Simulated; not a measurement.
Effect of the nuclear size on neutral moscovium, [Rn] 5f14 6d10 7s2 7p3. All-electron calculation, Dirac Kohn-Sham, BLYP, spin-unpolarised, spherical densities, finite nucleus; open shells are shared between the two j in proportion to 2j + 1; Fermi nuclear charge, rms radius 6.1 fm. Program: a radial shooting solver on a logarithmic mesh with Libxc functionals. The rms radius is varied about that value; shifts are against it.

rms radius (fm)  total energy shift (eV)  density at nucleus (e/bohr^3)  1s1/2 shift (meV)  2s1/2 shift (meV)  6s1/2 shift (meV)  6p1/2 shift (meV)  7s1/2 shift (meV)  7p1/2 shift (meV)  7p3/2 shift (meV)
5.4078                              -792                      5.204e+07            -277000             -61300               -332              -53.4              -47.3              -3.64               2.16
5.6641                              -500                      4.969e+07            -175000             -38700               -209              -33.8              -29.9              -2.31               1.37
6.1036                                 0                      4.611e+07              0.000              0.000              0.000              0.000              0.000              0.000              0.000
6.537                                494                      4.306e+07             173000              38200                206               33.5               29.4               2.29              -1.35
7.3365                              1400                      3.836e+07             491000             108000                586               95.7               83.4               6.54              -3.86

Slopes of the eigenvalues against <r^2> in GHz/fm^2, as finite differences over the two radii next to the reference (eigenvalue slopes, not the field-shift constants of lines): 1s1/2 7890000, 2s1/2 1750000, 6s1/2 9430, 6p1/2 1530, 7s1/2 1350, 7p1/2 104, 7p3/2 -61.8.

Time and hardware: 5 timed runs behind this needed 0.23 s of wall time each, on one thread (processor not recorded).
